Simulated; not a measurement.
Reactions of C$_{3}$H$_{7}$B, SMILES `BC=CC`.

Calculated with an electronic-structure code (gas phase, PBE0-D4/def2-TZVP geometries, no zero-point term in ΔE). CBS: MP2 limit from def2 TZ/QZ plus the TZ coupled-cluster correction, frozen cores. This one scheme is used for every species. Double bonds are as drawn, so ΔE can hold a change between cis and trans. DFT in def2-TZVPP. B3LYP here is the variant with VWN-RPA as its local correlation; programs differ in this. Each species was taken in one conformer, which may not be the lowest.

```json
{"reaction": "`B/C=C/C` + `NB([SiH3])CF` → `BCB(N)[SiH3]` + `C/C=C\\F`", "MP2/CBS(def2) (kJ/mol)": "-2", "PBE0-D4 (kJ/mol)": "-4", "ωB97M-V (kJ/mol)": "-3", "B3LYP-D4 (kJ/mol)": "3", "CCSD(T)/CBS(def2) (kJ/mol)": "-1"}
{"reaction": "`B/C=C/C` + H₂ → `BC=C` + CH₄", "MP2/CBS(def2) (kJ/mol)": "-44", "PBE0-D4 (kJ/mol)": "-45", "ωB97M-V (kJ/mol)": "-48", "B3LYP-D4 (kJ/mol)": "-48", "CCSD(T)/CBS(def2) (kJ/mol)": "-49"}
{"reaction": "`B/C=C/C` + `CBSCF` → `BSBC` + `C/C=C/CF`", "MP2/CBS(def2) (kJ/mol)": "-60", "PBE0-D4 (kJ/mol)": "-57", "ωB97M-V (kJ/mol)": "-56", "B3LYP-D4 (kJ/mol)": "-53", "CCSD(T)/CBS(def2) (kJ/mol)": "-60"}
{"reaction": "`B/C=C/C` + `[SiH3]N[SiH2]Cl` → `BN([SiH3])[SiH2]Cl` + `C=CC`", "MP2/CBS(def2) (kJ/mol)": "-89", "PBE0-D4 (kJ/mol)": "-83", "ωB97M-V (kJ/mol)": "-88", "B3LYP-D4 (kJ/mol)": "-86", "CCSD(T)/CBS(def2) (kJ/mol)": "-89"}
{"reaction": "`B/C=C/C` + `CN[SiH2][SiH3]` → `BN(C)[SiH2][SiH3]` + `C=CC`", "MP2/CBS(def2) (kJ/mol)": "-121", "PBE0-D4 (kJ/mol)": "-115", "ωB97M-V (kJ/mol)": "-120", "B3LYP-D4 (kJ/mol)": "-116", "CCSD(T)/CBS(def2) (kJ/mol)": "-122"}
{"reaction": "`B/C=C/C` + `N=C(F)S` → `B/N=C(/F)S` + `C=CC`", "MP2/CBS(def2) (kJ/mol)": "-80", "PBE0-D4 (kJ/mol)": "-83", "ωB97M-V (kJ/mol)": "-82", "B3LYP-D4 (kJ/mol)": "-88", "CCSD(T)/CBS(def2) (kJ/mol)": "-79"}
{"reaction": "`B/C=C/C` + H₂O → `C/C=C/O` + BH₃", "MP2/CBS(def2) (kJ/mol)": "113", "PBE0-D4 (kJ/mol)": "102", "ωB97M-V (kJ/mol)": "100", "B3LYP-D4 (kJ/mol)": "100", "CCSD(T)/CBS(def2) (kJ/mol)": "107"}
{"reaction": "`B/C=C/C` + `[SiH3]N[SiH3]` → `CN([SiH3])[SiH3]` + `BC=C`", "MP2/CBS(def2) (kJ/mol)": "63", "PBE0-D4 (kJ/mol)": "63", "ωB97M-V (kJ/mol)": "61", "B3LYP-D4 (kJ/mol)": "59", "CCSD(T)/CBS(def2) (kJ/mol)": "60"}
{"reaction": "`B/C=C/C` + `CB(S)CCl` → `BB(C)CCl` + `C/C=C/S`", "MP2/CBS(def2) (kJ/mol)": "190", "PBE0-D4 (kJ/mol)": "178", "ωB97M-V (kJ/mol)": "181", "B3LYP-D4 (kJ/mol)": "178", "CCSD(T)/CBS(def2) (kJ/mol)": "181"}
{"reaction": "`B/C=C/C` + `CBCC` → `BB(C)CC` + `C=CC`", "MP2/CBS(def2) (kJ/mol)": "52", "PBE0-D4 (kJ/mol)": "45", "ωB97M-V (kJ/mol)": "48", "B3LYP-D4 (kJ/mol)": "47", "CCSD(T)/CBS(def2) (kJ/mol)": "45"}
```

Largest T1 diagnostic: 0.015, for `B/N=C(/F)S`.

Wall times of runs on species here (2 to 15 atoms): PBE0-D4/def2-TZVPP single point (27 runs), 0.05 to 10 s each on 2 to 4 threads; B3LYP-D4/def2-TZVPP single point (27 runs), 0.1 to 16 s each on 2 to 4 threads; B97M-V/def2-TZVPP single point (22 runs), 0.15 to 14 s each on 2 to 4 threads; PBE0-D4/def2-TZVP relaxation (27 runs), 0.15 to 76 s each on 2 to 4 threads; CCSD(T)/def2-TZVPP single point (27 runs), 0.1 s to 18 min each on 2 to 4 threads, plus one NVIDIA H100 GPU for one of the runs; PBE0-D4/def2-TZVP vibrational analysis (22 runs), 0.15 s to 4.5 min each on 2 to 4 threads. They ran on various AMD EPYC, Arm Neoverse and Intel Xeon processors (where recorded). Some hosts and some GPUs were shared, and the program was a development build.
